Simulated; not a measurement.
Mc XX, configuration [Hg] 5f14 6p(1/2: 1, 3/2: 1) (not the ground configuration). Calculated with a radial shooting solver on a logarithmic mesh with Libxc functionals: Dirac Kohn-Sham, PBE, spin-unpolarised, spherical densities, finite nucleus; Fermi nuclear charge, rms radius 6.1 fm (estimated from 0.836 A^(1/3) + 0.57 fm).

Normalised radial functions P(r) = r R(r) (large component), r in bohr:

```
   r/bohr * 5f7/2 (the largest magnitude, 1.42, reaches the edge; | marks zero)
0.0007654                             *
0.0008839                             *
 0.001013                             *
  0.00117                             *
 0.001351                             *
 0.001547                             *
 0.001787                             *
 0.002048                             *
 0.002365                             *
 0.002709                             *
 0.003129                             *
 0.003613                             *
  0.00414                             *
 0.004781                             *
 0.005477                             *
 0.006326                             *
 0.007247                             *
  0.00837                             *
 0.009666                             *
  0.01107                             *
  0.01279                             *
  0.01465                             *
  0.01692                             *
  0.01939                             *
  0.02239                             *
  0.02586                             *
  0.02963                             *
  0.03421                             |*
   0.0392                             |*
  0.04527                             | *
  0.05186                             |  *
   0.0599                             |   *
  0.06917                             |    *
  0.07925                             |      *
  0.09153                             |        *
   0.1049                             |          *
   0.1211                             |            *
   0.1387                             |              *
   0.1602                             |               *
   0.1851                             |              *
    0.212                             |            *
   0.2448                             |       *
   0.2805                             | *
    0.324                       *     |
   0.3712               *             |
   0.4286        *                    |
    0.495    *                        |
   0.5672  *                          |
    0.655   *                         |
   0.7504      *                      |
   0.8667           *                 |
   0.9929                *            |
    1.147                     *       |
    1.324                         *   |
    1.517                           * |
    1.752                            *|
    2.007                             *
    2.318                             *
    2.656                             *
    3.068                             *
```

5f7/2: eigenvalue -460.55 eV, 1 radial node at r = 0.290 bohr, <r> = 0.636 bohr, 90 % of the charge inside 0.937 bohr.

Timing: the run behind this needed 0.25 s on one thread (processor not recorded).
